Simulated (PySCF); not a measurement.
Static polarisabilities and like-pair C6 coefficients by linear response at CAM-B3LYP/def2-SVPD (PySCF, frozen core in the response, non-relativistic, gas phase), PBE0-D3(BJ)/def2-SVP geometries, one conformer each; atomic units unless stated. Spin–orbit coupling is left out although an atom past zinc is present.

```tsv
label	species	α	C6
P	`N#C[C@H]1CCOC1`	63.5	1847
Q	`C=CCN=C`	58.8	1368
R	`CCC1=PC=CP=C1C`	133.8	6047
S	`CC#CCC(N)=O`	71.9	2119
T	`CC(=O)[SiH2]Br`	75.8	2150
```

Task: Estimate the unlike-pair coefficients by the rule C6(AB) = 2·C6(AA)·C6(BB) / [C6(AA)·αB/αA + C6(BB)·αA/αB], and compare with the geometric mean, for PQ, PR, PS, PT, QR, QS, RS and ST.

Result: 
```tsv
pair	combination rule	geometric mean	ratio
PQ	1585	1590	0.997
PR	3304	3342	0.989
PS	1975	1978	0.998
PT	1983	1993	0.995
QR	2867	2876	0.997
QS	1702	1702	1.000
RS	3563	3579	0.995
ST	2132	2134	0.999
```

The rule is exact for one-pole polarisabilities and never exceeds the geometric mean; the two meet where both partners have the same effective excitation energy. These unlike-pair values are estimates, not computed integrals.

Cost: 5 timed runs behind this (TDDFT CAM-B3LYP/def2-SVPD; inputs of 10 to 19 atoms) took 32 s to 6.7 min of wall time each (median 86 s), on one thread of various Arm Neoverse and Intel Xeon processors (where recorded). Some hosts were shared with other jobs, which can slow a run.
